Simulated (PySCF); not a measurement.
**Yb(ox) at several levels of theory**

Computed with PySCF 2.14.0 (density fitting, no spin-orbit coupling) at the geometry relaxed with PBE0:

```xyz
7
Yb(ox) (singlet in the valence; each metal's 4f electrons, 14 of them, lie in its core potential, out of spins and levels)
Yb    0.0000    0.0000   -0.7095
O     1.3192    0.0000    0.9850
O    -1.3192    0.0000    0.9850
C     0.7920    0.0000    2.1961
C    -0.7920    0.0000    2.1961
O     1.4048    0.0000    3.2283
O    -1.4048    0.0000    3.2283
```

| level | basis | state | HOMO (eV) | gap (eV) | charge on Yb1 (e) | population of f-type functions on Yb1 (polarisation alone where 4f lies in the core) | dipole about the centre of mass (D) | largest force component (eV/Å) |
| --- | --- | --- | --- | --- | --- | --- | --- | --- |
| PBE0 | Yb lcecp-0-SVP with ECP60, O def2-SVP, C def2-SVP | singlet | – | – | 1.06 | 0.01 | 14.74 | 0.01 |
| wB97X | the same | singlet | – | – | 1.11 | 0.01 | 15.46 | 0.15 |
| HF | the same | singlet | – | – | 1.35 | 0.01 | 16.85 | 1.70 |

In the lcecp rows the 4f levels are missing from HOMO and gap, and the state counts the valence alone.

Charges are Mulliken's, which hang on the basis. The relaxation used the grid (50, 194), these runs (75, 302) or, all-electron (x2c bases, spin-free X2C Hamiltonian), (99, 590).

Problem. What does PBE0 with Yb lcecp-0-TZVP with ECP60, O def2-TZVP, C def2-TZVP give here?

Solution. state singlet, charge on Yb1 (e) 1.28, population of f-type functions on Yb1 (polarisation alone where 4f lies in the core) 0.02, dipole about the centre of mass (D) 15.42, largest force component (eV/Å) 0.54. Time: 25 s on 2 threads of Arm Neoverse V1 (shared host), from free ions and atoms.

An lcecp potential fixes the number of 4f electrons, so in runs with it no electron can move into or out of that shell.
